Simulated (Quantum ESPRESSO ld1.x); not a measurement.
Results of a calculation; reference values are marked as such.
All-electron atom: Np25+ in [Xe] 4f14. Level of theory: scalar-relativistic Kohn-Sham, relativistic LDA (MacDonald-Vosko exchange, VWN5 correlation), spin-unpolarised, spherical densities, point nucleus (ld1.x of Quantum ESPRESSO 7.5).

X-ray form factor f0, the Fourier transform of the density (f0(0) = 68):

| sin(theta)/lambda (1/angstrom) | f0 (electrons) |
|---|---|
| 0.05 | 67.841 |
| 0.1 | 67.368 |
| 0.15 | 66.594 |
| 0.2 | 65.540 |
| 0.25 | 64.232 |
| 0.3 | 62.703 |
| 0.4 | 59.127 |
| 0.5 | 55.111 |
| 0.6 | 50.935 |
| 0.8 | 42.943 |
| 1 | 36.136 |
| 1.25 | 29.451 |
| 1.5 | 24.393 |
| 2 | 17.811 |

Cost: the calculation behind this took 1.4 s on one thread (processor not recorded).
